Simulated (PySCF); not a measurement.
Several orderings of computed values.

Species are written as SMILES; each is one conformer at its optimised geometry, gas phase, non-relativistic unless stated. Electronic properties by PySCF.

The conformers computed, where there is a choice (atom-mapped SMILES and torsion angles):
- `[SiH3:1][N:2]([SiH3:3])[SiH:4]1[NH:5][SiH2:6][NH:7]1`: Si1–N2–Si4–N5 -94°
- `[OH:1][CH2:2][C:3]1=[CH:4][CH2:5][CH2:6]1`: O1–C2–C3–C4 2°, H–O1–C2–C3 -47°
- `[CH3:1][O:2][CH2:3][c:4]1[n:5][cH:6][cH:7][nH:8]1`: C1–O2–C3–C4 180°, O2–C3–C4–N5 180°
- `[CH3:1][O:2][C@@H:3]1[C@@H:4]2[CH2:5][C@H:6]12`: C1–O2–C3–C4 -79°
- `[CH:1]#[C:2][CH2:3][P:4]([C:5]#[CH:6])[C:7]#[C:8][CH3:9]`: C2–C3–P4–C5 170°
- `[CH2:1]=[C:2]([CH:3]=[O:4])[CH2:5][CH3:6]`: C1–C2–C3–O4 -179°, C1–C2–C5–C6 -101°
- `[CH3:1]/[CH:2]=[CH:3]/[C:4]([CH3:5])=[O:6]`: C2–C3–C4–C5 -179°
- `[CH3:1][Si+:2]([CH3:3])[CH2:4][CH2:5][F:6]`: C1–Si2–C4–C5 -95°, Si2–C4–C5–F6 28°

The conformers of `O=C1CCCC1` aren't listed.

Problem. Rank by lowest singlet excitation, highest first (TDDFT CAM-B3LYP/def2-SVPD at GFN2-xTB geometries).
A. `[SiH3]N([SiH3])[SiH]1N[SiH2]N1`
B. `C1=COCCC1`
C. `COCc1ncc[nH]1`
D. `C[C@@H]1CCC1=O`
E. `OCC1=CCC1`
F. `[C@H]12C[C@@H]2[C@@H]1OC`

Solution. F (7.31 eV), E (6.62 eV), C (6.18 eV), B (6.08 eV), A (5.80 eV), D (4.23 eV).

Problem. Rank by HOMO–LUMO gap, lowest first (CAM-B3LYP/def2-SVPD at GFN2-xTB geometries).
A. `OCC1=CCC1`
B. `[nH]1c(ncc1)COC`
C. `CO[C@@H]1[C@@H]2C[C@@H]21`
D. `C#CCP(C#C)C#CC`
E. `C[C@@H]1CCC1=O`
F. `O=C1CCCC1`

Solution. D (8.66 eV), B (8.84 eV), E (8.96 eV), F (9.13 eV), A (9.64 eV), C (10.25 eV).

Problem. By how much do the two ends of that ranking differ?

Solution. By 1.59 eV, between `CO[C@@H]1[C@@H]2C[C@@H]21` and `C#CCP(C#C)C#CC`.

Problem. Rank by lowest triplet excitation (Tamm–Dancoff), lowest first (TDA CAM-B3LYP/def2-SVPD at GFN2-xTB geometries).
A. `C#CCP(C#C)C#CC`
B. `[SiH3]N([SiH3])[SiH]1N[SiH2]N1`
C. `C1=COCCC1`
D. `CO[C@H]1[C@H]2C[C@H]21`
E. `C=C(C=O)CC`

Solution. E (3.33 eV), C (4.31 eV), A (4.59 eV), B (5.54 eV), D (7.08 eV).

Problem. By how much do the two ends of that ranking differ?

Solution. By 3.75 eV, between `CO[C@@H]1[C@@H]2C[C@@H]21` and `C=C(C=O)CC`.

Problem. Rank by dipole moment, highest first (CAM-B3LYP/def2-SVPD at GFN2-xTB geometries).
A. `[SiH3]N([SiH3])[SiH]1N[SiH2]N1`
B. `C#CCP(C#C)C#CC`
C. `C[C@@H]1CCC1=O`
D. `C1=COCCC1`
E. `CO[C@@H]1[C@@H]2C[C@@H]21`

Solution. C (3.17 D), B (1.76 D), E (1.60 D), D (1.43 D), A (0.41 D).

Problem. By how much do the two ends of that ranking differ?

Solution. By 2.76 D, between `C[C@@H]1CCC1=O` and `[SiH3]N([SiH3])[SiH]1N[SiH2]N1`.

Problem. Rank by electronic spatial extent ⟨r²⟩ about the centre of nuclear charge, highest first (CAM-B3LYP/def2-SVPD at GFN2-xTB geometries).
A. `C1=COCCC1`
B. `C[Si+](C)CCF`
C. `C=C(C=O)CC`
D. `[SiH3]N([SiH3])[SiH]1N[SiH2]N1`
E. `C#CCP(C#C)C#CC`
F. `C/C=C/C(C)=O`
G. `OCC1=CCC1`

Solution. D (1761 bohr²), E (1701 bohr²), B (829 bohr²), F (766 bohr²), G (641 bohr²), C (617 bohr²), A (501 bohr²).

Problem. Give the two extremes of that set in Å².

Solution. `C1=COCCC1`: 140 Å²; `[SiH3]N([SiH3])[SiH]1N[SiH2]N1`: 493 Å².

Problem. Rank by smallest rotational constant, highest first (GFN2-xTB).
A. `C(CF)[Si+](C)C`
B. `COCc1ncc[nH]1`
C. `C#CCP(C#C)C#CC`
D. `OCC1=CCC1`
E. `[C@H]12C[C@H]1[C@H]2OC`
F. `C[C@H]1C(=O)CC1`
G. `C=C(C=O)CC`

Solution. E (2.594 GHz), F (2.415 GHz), G (2.139 GHz), D (1.947 GHz), A (1.672 GHz), B (1.030 GHz), C (0.671 GHz).

Problem. Give the two extremes of that set in cm⁻¹.

Solution. `C#CCP(C#C)C#CC`: 0.0224 cm⁻¹; `CO[C@@H]1[C@@H]2C[C@@H]21`: 0.0865 cm⁻¹.

Run times: 11 timed runs behind this (TDDFT CAM-B3LYP/def2-SVPD; inputs of 14 to 18 atoms) took 24 to 99 s of wall time each (median 36 s), on one thread of various Arm Neoverse and Intel Xeon processors (where recorded). Some hosts were shared, so the times are rough.
